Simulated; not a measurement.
Reaction (redistribution): `[CH3][In]([Cl])[I]` + `C[CH2][AlH][SeH]` → `[CH3][In]([Cl])[SeH]` + `C[CH2][AlH][I]`

Calculated with an electronic-structure code (gas phase, PBE0-D4/def2-TZVP geometries, no zero-point term in ΔE). CCSD(T)/CBS adds triple-zeta CCSD(T) − MP2 to the extrapolated MP2 energy (def2 sets, frozen cores). def2 core potentials past Kr. For I, In, Se outer-core shells are correlated without core-valence functions, which leaves a few kJ/mol of doubt a bond. Scalar relativity is left out up to krypton. One conformer a species, not always the lowest.

```csv
species,CCSD/def2-TZVPP energy (Eh)
`[CH3][In]([Cl])[I]`,-986.26913
`C[CH2][AlH][SeH]`,-2722.40805
`[CH3][In]([Cl])[SeH]`,-3089.83422
`C[CH2][AlH][I]`,-618.84292
```

(1) Work out ΔE.

Largest T1 diagnostic among the species: 0.011.

## Answers

(1) ΔE = (-3089.83422) + (-618.84292) − (-986.26913) − (-2722.40805) = 0.00004 Eh = 0.00 eV. CCSD(T)/CBS gives +0.02 eV.

In def2-TZVPP, CCSD(T) changes the Hartree–Fock value by −0.03 eV (the triples alone add −0.00 eV) and MP2 changes it by −0.04 eV.

Wall times of runs on species here (7 to 11 atoms): PBE0-D4/def2-TZVPP single point (4 runs), 3 to 4 s each; CCSD(T)/def2-TZVPP single point (4 runs), 2.9 to 3.6 min each. They ran on 4 threads of Arm Neoverse V1. The hosts were shared, and the program was a development build.
